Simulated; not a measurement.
Mulliken charges of `OC(F)([SiH3])[SeH]` from PBE/def2-TZVPP (PBE0-D4/def2-TZVP geometry).

```csv
atom,x (Å),y (Å),z (Å),charge (e)
O1,-1.643,0.625,0.514,-0.236
C2,-0.275,0.494,0.432,0.184
F3,0.265,0.478,1.708,-0.156
Si4,0.332,-1.059,-0.506,0.139
Se5,0.299,2.134,-0.499,-0.068
H6,-2.020,-0.199,0.843,0.199
H7,1.813,-1.066,-0.533,-0.039
H8,-0.234,-1.038,-1.875,-0.026
H9,-0.176,-2.253,0.229,-0.052
H10,1.723,1.831,-0.309,0.055
```

By hand: the dipole of these point charges (1 e Å = 4.8032 D).

Σ q r = (-0.041, -0.177, -0.136) e Å, of length 0.227 e Å = 1.09 D.

How does the dipole of the full density compare? (An estimate is asked.)

The calculation gave: (-0.018, -0.359, -0.092) e Å, 1.78 D; the point charges give 0.61 times that, at 24° from its direction.

Point charges leave out the atoms' own dipoles, such as those of lone pairs, and Mulliken's split depends on the basis, so the two needn't agree.

Wall-clock times of runs on this molecule (10 atoms): PBE0-D4/def2-TZVPP single point, 3.8 s; PBE0-D4/def2-TZVP relaxation, 42 s; PBE0-D4/def2-TZVP vibrational analysis, 2.7 min. They ran on 4 threads of virtual AMD Turin. The hosts were shared with other jobs. The program was a development build.
